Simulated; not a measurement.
Program: an electronic-structure code.

input.yaml

```yaml
crystal:
  lattice:
    - [10.47, 0.0, 0.0]
    - [5.235, 7.403408, 0.0]
    - [0.0, 0.0, 16.935605]
  atoms:
    - { symbol: Li, position: [0.0, 0.0, 0.0590472] }
    - { symbol: Li, position: [0.3333333, 0.0, 0.0590472] }
    - { symbol: Li, position: [0.6666667, 0.0, 0.0590472] }
    - { symbol: Li, position: [0.0, 0.3333333, 0.0590472] }
    - { symbol: Li, position: [0.3333333, 0.3333333, 0.0590472] }
    - { symbol: Li, position: [0.6666667, 0.3333333, 0.0590472] }
    - { symbol: Li, position: [0.0, 0.6666667, 0.0590472] }
    - { symbol: Li, position: [0.3333333, 0.6666667, 0.0590472] }
    - { symbol: Li, position: [0.6666667, 0.6666667, 0.0590472] }
    - { symbol: Li, position: [-0.21402037, 0.43767182, 0.20470439] }
    - { symbol: Li, position: [0.14120216, 0.37290472, 0.18971465] }
    - { symbol: Li, position: [0.47010036, 0.40404903, 0.20272487] }
    - { symbol: Li, position: [-0.20719673, 0.74417666, 0.21676618] }
    - { symbol: Li, position: [0.1290083, 0.69120749, 0.19422942] }
    - { symbol: Li, position: [0.43958986, 0.7421745, 0.19912374] }
    - { symbol: Li, position: [-0.2036723, 1.05348227, 0.18945111] }
    - { symbol: Li, position: [0.10432207, 1.02480292, 0.20398595] }
    - { symbol: Li, position: [0.46101204, 1.03902033, 0.19136789] }
    - { symbol: Li, position: [-0.07272694, 0.03551367, 0.34478175] }
    - { symbol: Li, position: [0.36978186, -0.02546277, 0.33346225] }
    - { symbol: Li, position: [0.65551892, -0.0305669, 0.34577646] }
    - { symbol: Li, position: [0.04236952, 0.25233819, 0.33825869] }
    - { symbol: Li, position: [0.33299634, 0.33812522, 0.33309875] }
    - { symbol: Li, position: [0.60937853, 0.37869845, 0.33928398] }
    - { symbol: Li, position: [-0.00816567, 0.64752458, 0.34829199] }
    - { symbol: Li, position: [0.26689954, 0.72654922, 0.32376811] }
    - { symbol: Li, position: [0.72652055, 0.59012851, 0.34780078] }
    - { symbol: Au, position: [0.82226316, 0.32758315, 0.42342309] }
basis:
  ecutwfc: 420.0
kpoints:
  mp_grid: { grid: [2, 2, 1] }
hamiltonian:
  xc: pbe
scf:
  occupations: { method: fermi_dirac, width: 0.15 }
  lower_state_search: "off"
  max_iter: 3
md:
  timestep: 1
  n_steps: 25
  ensemble: nvt_nose_hoover
  temperature: 600.0
  initial_velocities: maxwell_boltzmann
  seed: 660778
  nose_hoover: { tau: 100.0, chain_length: 5 }
  constraints: [{ sites: [0, 1, 2, 3, 4, 5, 6, 7, 8] }]
```

Command:

```bash
$ dft run input.yaml --threads 2 --pin off --max-ram 5120MiB --backend cpu --events-out ev --progress --plain --runs-dir out
```

Question: What does the program answer?

Answer: No converged result was reached.

```
[...]
Error: did not converge after 3 iterations: dr2 = 1.27e-2 (threshold 2.80e-8), under the density mixer `msr1`, which `scf.mixing.algorithm: auto` chose by the deck's other keys (type `scf.mixing.algorithm: msr1` to keep it); raise `scf.max_iter`, which need not help a stalled SCF, or adjust the mixing (`scf.mixing`) or, under a smearing, its width (`scf.occupations.width`, in either direction: another width is another result); this run sums exchange and correlation on more points than the dense …
```

Time and hardware: the run behind this (28 atoms in its input, 3 SCF iterations) lasted 10 s of wall time on 2 threads of Intel Xeon Platinum 8488C (Sapphire Rapids), with a peak memory of 1.9 GiB. The host was shared, so the time is rough. The program was a development build.
